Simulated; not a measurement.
The numbers below are computed, except where a source is named.
Effect of the nuclear size on neutral einsteinium, [Rn] 5f11 7s2. Code: a radial shooting solver on a logarithmic mesh with Libxc functionals. Model: Dirac Kohn-Sham, LDA (Slater exchange, Perdew-Wang correlation), spin-unpolarised, spherical densities, finite nucleus; open shells are shared between the two j in proportion to 2j + 1; Fermi nuclear charge, rms radius 5.85 fm. The rms radius is varied about that value; shifts are against it.

rms radius (fm),total energy shift (eV),density at nucleus (e/bohr^3),1s1/2 shift (meV),2s1/2 shift (meV),6s1/2 shift (meV),6p1/2 shift (meV),7s1/2 shift (meV),5f7/2 shift (meV),7p1/2 (empty) shift (meV)
5.0782,-178,1.227e+07,-67200,-12200,-41.0,-0.095,-1.84,5.77,1.19
5.4819,-85.9,1.165e+07,-32500,-5920,-19.8,-0.049,-0.888,2.79,0.575
5.8505,0,1.115e+07,0.000,0.000,0.000,0.000,0.000,0.000,0.000
6.2717,100,1.064e+07,38000,6910,23.1,0.065,1.04,-3.26,-0.671
6.693,203,1.018e+07,76800,14000,46.8,0.139,2.10,-6.59,-1.36

Slopes of the eigenvalues against <r^2> in GHz/fm^2, as finite differences over the two radii next to the reference (eigenvalue slopes, not the field-shift constants of lines): 1s1/2 1840000, 2s1/2 334000, 6s1/2 1120, 6p1/2 2.97, 7s1/2 50.2, 5f7/2 -157, 7p1/2 (empty) -32.5.

Run times: 5 timed runs behind this took 0.17 s of wall time each, on one thread (processor not recorded).
